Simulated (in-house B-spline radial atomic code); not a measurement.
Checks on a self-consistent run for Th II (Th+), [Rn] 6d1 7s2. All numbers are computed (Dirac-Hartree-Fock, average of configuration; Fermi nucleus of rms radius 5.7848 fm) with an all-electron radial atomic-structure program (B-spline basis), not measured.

```json
{"orbital": "1s1/2", "q": "2", "ε (Eh)": "-4058.70326", "<1/r>": "117.798", "<r²>": "0.000278625", "small-component weight": "0.12093"}
{"orbital": "2s1/2", "q": "2", "ε (Eh)": "-758.82949", "<1/r>": "29.6546", "<r²>": "0.00411734", "small-component weight": "0.028399"}
{"orbital": "2p1/2", "q": "2", "ε (Eh)": "-730.17601", "<1/r>": "29.5684", "<r²>": "0.00285731", "small-component weight": "0.028496"}
{"orbital": "2p3/2", "q": "4", "ε (Eh)": "-603.86527", "<1/r>": "22.2036", "<r²>": "0.00402208", "small-component weight": "0.02432"}
{"orbital": "3s1/2", "q": "2", "ε (Eh)": "-193.38743", "<1/r>": "10.8265", "<r²>": "0.0265758", "small-component weight": "0.0097326"}
{"orbital": "3p1/2", "q": "2", "ε (Eh)": "-180.41371", "<1/r>": "10.7223", "<r²>": "0.0239823", "small-component weight": "0.0096729"}
{"orbital": "3p3/2", "q": "4", "ε (Eh)": "-151.17199", "<1/r>": "8.78739", "<r²>": "0.0301035", "small-component weight": "0.0084638"}
{"orbital": "3d3/2", "q": "4", "ε (Eh)": "-130.58660", "<1/r>": "8.66985", "<r²>": "0.0227283", "small-component weight": "0.0083185"}
{"orbital": "3d5/2", "q": "6", "ε (Eh)": "-124.63415", "<1/r>": "8.26961", "<r²>": "0.0243654", "small-component weight": "0.008008"}
{"orbital": "4s1/2", "q": "2", "ε (Eh)": "-50.46980", "<1/r>": "4.62095", "<r²>": "0.123983", "small-component weight": "0.0034725"}
{"orbital": "4p1/2", "q": "2", "ε (Eh)": "-44.62488", "<1/r>": "4.50962", "<r²>": "0.124259", "small-component weight": "0.0033729"}
{"orbital": "4p3/2", "q": "4", "ε (Eh)": "-36.99176", "<1/r>": "3.86702", "<r²>": "0.151284", "small-component weight": "0.0029415"}
{"orbital": "4d3/2", "q": "4", "ε (Eh)": "-27.59989", "<1/r>": "3.67777", "<r²>": "0.15203", "small-component weight": "0.0027231"}
{"orbital": "4d5/2", "q": "6", "ε (Eh)": "-26.17719", "<1/r>": "3.5383", "<r²>": "0.160877", "small-component weight": "0.002609"}
{"orbital": "5s1/2", "q": "2", "ε (Eh)": "-11.84324", "<1/r>": "2.00599", "<r²>": "0.5503", "small-component weight": "0.0010505"}
{"orbital": "5p1/2", "q": "2", "ε (Eh)": "-9.52435", "<1/r>": "1.89656", "<r²>": "0.602875", "small-component weight": "0.00096441"}
{"orbital": "5p3/2", "q": "4", "ε (Eh)": "-7.78097", "<1/r>": "1.66721", "<r²>": "0.731515", "small-component weight": "0.00082375"}
{"orbital": "4f5/2", "q": "6", "ε (Eh)": "-13.81031", "<1/r>": "3.24841", "<r²>": "0.157983", "small-component weight": "0.0022458"}
{"orbital": "4f7/2", "q": "8", "ε (Eh)": "-13.45221", "<1/r>": "3.19607", "<r²>": "0.162497", "small-component weight": "0.002199"}
{"orbital": "5d3/2", "q": "4", "ε (Eh)": "-4.25489", "<1/r>": "1.44465", "<r²>": "0.947216", "small-component weight": "0.0006435"}
{"orbital": "5d5/2", "q": "6", "ε (Eh)": "-3.99216", "<1/r>": "1.39331", "<r²>": "1.00539", "small-component weight": "0.00060896"}
{"orbital": "6s1/2", "q": "2", "ε (Eh)": "-2.33917", "<1/r>": "0.849944", "<r²>": "2.68689", "small-component weight": "0.0002546"}
{"orbital": "6p1/2", "q": "2", "ε (Eh)": "-1.58223", "<1/r>": "0.760742", "<r²>": "3.31996", "small-component weight": "0.00020909"}
{"orbital": "6p3/2", "q": "4", "ε (Eh)": "-1.26230", "<1/r>": "0.665523", "<r²>": "4.18016", "small-component weight": "0.0001663"}
{"orbital": "6d3/2", "q": "0.4", "ε (Eh)": "-0.47628", "<1/r>": "0.455227", "<r²>": "8.90614", "small-component weight": "7.8312e-05"}
{"orbital": "6d5/2", "q": "0.6", "ε (Eh)": "-0.46119", "<1/r>": "0.438189", "<r²>": "9.49927", "small-component weight": "7.2446e-05"}
{"orbital": "7s1/2", "q": "2", "ε (Eh)": "-0.42375", "<1/r>": "0.323728", "<r²>": "16.8", "small-component weight": "4.1521e-05"}
```

Electron-electron repulsion V_ee = 9451.8420 hartree.

Question: What total energy follows from the eigenvalues?

Answer: The eigenvalues count the repulsion twice, so E = Σqε - V_ee = -17058.457 - 9451.842 = -26510.299 hartree; the run printed -26510.299.

Question: Does the Dirac virial theorem hold?

Answer: For a point nucleus E = -2c²Σq·w, with w the small-component weight. Here Σq·w = 0.70529 and c = 137.0360, so the ratio E/(-2c²Σq·w) is 1.000804; the finite nucleus accounts for the departure from 1.

Question: What diamagnetic shielding (Lamb formula) and susceptibility (Langevin formula) do the radii give?

Answer: σ = (α²/3)Σq<1/r> = 755.718/(3·137.036²) = 13414 ppm, and χ = -0.79199×10⁻⁶·Σq<r²> = -72.91×10⁻⁶ cm³/mol with Σq<r²> = 92.062 bohr². Both are non-relativistic formulas without the paramagnetism of open shells; for so heavy an element the full relativistic shielding is larger by tens of per cent and can be twice as large.

Time and hardware: a run of the calculation behind this took 2.5 s of wall time on one thread (processor not recorded).
